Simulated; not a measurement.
The structure below was handed to an optimiser as a first guess. InI3 (intended: SMILES [I][In]([I])[I]), positions of In1 and I3 exchanged.

```xyz
4

In    -0.9741    -1.2138     2.2093
I      2.5451    -0.4588    -0.7825
I     -0.0002     0.0000     0.0004
I     -1.5709     1.6726    -1.4272
```
Charge 0, spin multiplicity 1.

The numbers are results of PBE0/def2-TZVP with def2 ECPs, restricted as run, not measurements.

After 19 energy evaluations the energy has fallen by 2.82 eV and it rearranges, SMILES I[I]1[In][I]1. Against the start: Newly counted as bonds: In1–I4 (4.68 → 2.93 Å). The end point (Cs): minimum.

Final geometry:
```xyz
4

In    -1.5429    -0.5259     1.5794
I      3.1599    -0.9787    -0.4090
I      0.6661     0.1740    -0.6090
I     -2.2833     1.3306    -0.5614
```

Another start of this set ends 1.57 eV lower at this level (the intended structure, SMILES [I][In]([I])[I]; D3h). Bonds are judged by distance (1.2 times the sum of covalent radii, 1.32 for bridging hydrogen, 1.5 where pieces are held stiffly; atoms across a flat four-ring of two O, N, S or halogen bridges, and doubly bridged s-block atoms, are not joined).
